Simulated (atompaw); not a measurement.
**How hard is this vanadium PAW (atompaw) potential?**

| Item | Value |
| --- | --- |
| Element | V |
| Generator | atompaw 4.2.0.5 |
| Type | PAW |
| Functional | PBEsol |
| Relativity | scalar-relativistic |
| Frozen core | [Ne] |
| Valence charge | 13 |
| Reference configuration | 3s2 3p6 3d3 4s1.5 4p0 (charge +0.5) |
| Partial waves | 3s (bound): rc 1.40 bohr; 4s (bound): rc 1.70 bohr; 3p (bound): rc 1.70 bohr; 4p (bound, empty): rc 1.95 bohr; 3d (bound): rc 1.95 bohr; 3d channel at 0.65 Ry: rc 1.50 bohr |
| Local potential | bessel scheme, radius 1.95 bohr |
| Core correction | smooth core density matched at 1.60 bohr |
| Augmentation charge | besselshape compensation charge, radius 1.80 bohr; PAW radius 1.95 bohr; waves and projectors: custom rrkj gramschmidtortho |

The pseudo-atom Hamiltonian at the reference potential is diagonalised in spherical Bessel functions j_l(qr) that vanish at 20 bohr, with q² up to the cutoff. All-electron valence levels (Ry): 3s -5.4139, 4s -0.5675, 3p -3.4969, 4p -0.2946, 3d -0.6435.

How do the lowest levels (Ry) of each channel move with the cutoff, and are there ghosts?

| cutoff (Ry) | s #1 | s #2 | p #1 | p #2 | p #3 | d #1 | d #2 | f #1 | f #2 | Σ f·Δε (mRy) |
| --- | --- | --- | --- | --- | --- | --- | --- | --- | --- | --- |
| 8 | -5.1730 | -0.4731 | -3.2302 | -0.2200 | -0.0308 | -0.3083 | -0.0308 | 0.0292 | 0.1342 | 3229.3 |
| 15 | -5.3614 | -0.5139 | -3.4632 | -0.2422 | -0.0361 | -0.5800 | -0.0442 | 0.0292 | 0.1342 | 578.4 |
| 25 | -5.4102 | -0.5561 | -3.4947 | -0.2712 | -0.0425 | -0.6417 | -0.0473 | 0.0292 | 0.1342 | 42.7 |
| 35 | -5.4135 | -0.5671 | -3.4962 | -0.2935 | -0.0472 | -0.6432 | -0.0479 | 0.0292 | 0.1342 | 6.4 |
| 50 | -5.4137 | -0.5674 | -3.4968 | -0.2942 | -0.0473 | -0.6435 | -0.0480 | 0.0292 | 0.1342 | 1.1 |
| 70 | -5.4138 | -0.5675 | -3.4969 | -0.2945 | -0.0474 | -0.6435 | -0.0480 | 0.0292 | 0.1342 | 0.3 |
| 400 | -5.4139 | -0.5675 | -3.4969 | -0.2946 | -0.0474 | -0.6435 | -0.0480 | 0.0292 | 0.1342 | 0.0 |

Result: no extra level below or beside the all-electron valence levels (s, p, d, f tested); 10 mRy is reached at 35 Ry and 1 mRy at 55 Ry.

Time and hardware: the atompaw run behind this needed 4.7 s (wall time) on one thread (processor not recorded).
